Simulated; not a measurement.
Ds I, 110 electrons, occupied as [Rn] 5f14 6d9 7p1 (a chosen configuration; the ground configuration is not known).

Method: scalar-relativistic Kohn-Sham, PBEsol, spin-polarised, spherical densities, point nucleus; open shells are filled with parallel spins first (spin-orbit coupling, left out, can overturn this in heavy ions); computed with a radial shooting solver on a logarithmic mesh with Libxc functionals.

Energy parts (eV):
| part | energy |
|---|---|
| total | -1218833.09 |
| kinetic | 1614163.00 |
| electron-nucleus | -3251236.94 |
| Hartree | 435956.53 |
| exchange-correlation | -17715.67 |

Orbitals (lengths in bohr, moments of r in powers of bohr; r(90%) holds 90 % of the orbital's charge):
| orbital | occ. | eigenvalue (eV) | r(90%) | <r^2> |
|---|---|---|---|---|
| 1s up | 1 | -184177.1 | 0.0192 | 0.0001480 |
| 1s down | 1 | -184177.1 | 0.0192 | 0.0001480 |
| 2s up | 1 | -37165.82 | 0.0670 | 0.002161 |
| 2s down | 1 | -37165.79 | 0.0670 | 0.002161 |
| 2p up | 3 | -28079.94 | 0.0700 | 0.002233 |
| 2p down | 3 | -28079.91 | 0.0700 | 0.002233 |
| 3s up | 1 | -9899.235 | 0.163 | 0.01407 |
| 3s down | 1 | -9899.221 | 0.163 | 0.01407 |
| 3p up | 3 | -7474.133 | 0.180 | 0.01680 |
| 3p down | 3 | -7474.118 | 0.180 | 0.01680 |
| 3d up | 5 | -5986.059 | 0.171 | 0.01432 |
| 3d down | 5 | -5986.037 | 0.171 | 0.01432 |
| 4s up | 1 | -2792.939 | 0.338 | 0.06300 |
| 4s down | 1 | -2792.913 | 0.338 | 0.06300 |
| 4p up | 3 | -2009.892 | 0.381 | 0.07960 |
| 4p down | 3 | -2009.868 | 0.381 | 0.07960 |
| 4d up | 5 | -1443.513 | 0.402 | 0.08586 |
| 4d down | 5 | -1443.485 | 0.402 | 0.08586 |
| 4f up | 7 | -909.3539 | 0.396 | 0.07807 |
| 4f down | 7 | -909.3270 | 0.396 | 0.07807 |
| 5s up | 1 | -707.6773 | 0.658 | 0.2450 |
| 5s down | 1 | -707.6179 | 0.658 | 0.2450 |
| 5p up | 3 | -449.1029 | 0.767 | 0.3295 |
| 5p down | 3 | -449.0497 | 0.767 | 0.3295 |
| 5d up | 5 | -244.9347 | 0.885 | 0.4268 |
| 5d down | 5 | -244.8795 | 0.885 | 0.4267 |
| 6s up | 1 | -121.9399 | 1.37 | 1.051 |
| 6s down | 1 | -121.7162 | 1.37 | 1.049 |
| 5f up | 7 | -57.9443 | 1.14 | 0.6624 |
| 5f down | 7 | -57.8354 | 1.14 | 0.6609 |
| 6p up | 3 | -55.2374 | 1.76 | 1.698 |
| 6p down | 3 | -54.8242 | 1.76 | 1.692 |
| 6d up | 5 | -8.1569 | 2.94 | 4.269 |
| 6d down | 4 | -7.4900 | 2.91 | 4.206 |
| 7p up | 1 | -2.2073 | 6.75 | 22.47 |

The highest occupied level is 7p up at -2.207 eV. The density falls to 0.001 e/bohr^3 at r = 4.76 bohr. Summed over all electrons, <r^2> = 91.75 bohr^2, which gives a Langevin (diamagnetic) susceptibility term of -72.7 x 10^-6 cm^3/mol. Spin moment in Bohr magnetons: 2.

Run time: the calculation behind this took 0.55 s of wall time on one thread (processor not recorded).
